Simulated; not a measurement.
N4+, configuration [He] 2s0.5 3s0.5 (fractional occupations, a model configuration).

Method: non-relativistic Kohn-Sham, r2SCAN, spin-unpolarised, spherical densities, point nucleus; meta-GGA in the generalised Kohn-Sham scheme; without spin polarisation the odd electron is poorly described; computed with a radial shooting solver on a logarithmic mesh with Libxc functionals.

Energy parts (Ry):
part                      energy
total                  -94.56497
kinetic                 94.44565
electron-nucleus      -200.60885
Hartree                 20.52433
exchange-correlation    -8.92610

Orbitals (lengths in bohr, moments of r in powers of bohr):
| orbital | occ. | eigenvalue (Ry) | <1/r> |
|---|---|---|---|
| 1s | 2 | -36.22216 | 6.677 |
| 2s | 0.5 | -6.63561 | 1.391 |
| 2p | 0 | -5.86409 | 1.328 |
| 3s | 0.5 | -2.61413 | 0.5570 |

The highest occupied level is 3s at -35.567 eV. The configuration is held as typed, so some empty levels lie below it. Summed over all electrons, <r^2> = 4.494 bohr^2, which gives a Langevin (diamagnetic) susceptibility term of -3.56 x 10^-6 cm^3/mol. The density falls to 0.001 e/bohr^3 at r = 3.34 bohr. Virial ratio -V/T = 2.00126. The electron density at the nucleus is 203.6 e/bohr^3.

The calculation behind this took 0.07 s (wall time) on one thread (processor not recorded).
